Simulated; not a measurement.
C2H10GeOSi (`C[SiH2][O][GeH2][CH3]`), relaxed with RKS PBE0-D4/def2-TZVP from a GFN2-xTB geometry. The force threshold is 0.005 eV/Å; the program also tests the step.

Total charge 0; spin multiplicity 1.

Start:

```xyz
15

C     1.706    0.169    1.616
Si    1.407    1.048   -0.041
O     0.580    0.099   -1.067
Ge   -0.754   -1.018   -1.218
C    -2.369   -0.197   -0.451
H     0.769   -0.122    2.087
H     2.296   -0.734    1.478
H     2.241    0.810    2.310
H     2.652    1.299   -0.765
H     0.626    2.272    0.182
H    -0.799   -1.240   -2.706
H    -0.319   -2.284   -0.517
H    -3.237   -0.833   -0.598
H    -2.241   -0.033    0.617
H    -2.559    0.763   -0.924
```

**Question.** By how much does the energy fall, and how many steps does the optimiser take? (Best estimate.)

**Answer.** The program gave: 12.35 kJ/mol, in 52 steps, 3 of them rejected.

**Question.** Which bonds change most? (Estimate.)

**Answer.** Computed: C1–Si2 from 1.899 to 1.863 Å; O3–Ge4 from 1.746 to 1.781 Å; Ge4–H12 from 1.511 to 1.544 Å; Ge4–H11 from 1.505 to 1.537 Å.

**Question.** Give the relaxed structure. (Best estimate.)

**Answer.** The calculation gave: 
```xyz
15

C     2.420   -0.041    1.360
Si    1.131    0.943    0.443
O     0.430    0.063   -0.743
Ge   -0.992   -1.008   -0.776
C    -2.552    0.080   -1.167
H     1.976   -0.912    1.848
H     3.199   -0.391    0.678
H     2.893    0.574    2.131
H     1.754    2.140   -0.184
H     0.093    1.410    1.413
H    -0.698   -2.041   -1.875
H    -1.102   -1.695    0.602
H    -3.446   -0.542   -1.234
H    -2.696    0.820   -0.379
H    -2.411    0.599   -2.117
```

Wall time of a run on this molecule (15 atoms): PBE0-D4/def2-TZVP relaxation, 1.9 min. It ran on one NVIDIA H100 GPU, with 2 threads of AMD EPYC 7R13. The host and GPU were shared, and the program was a development build.
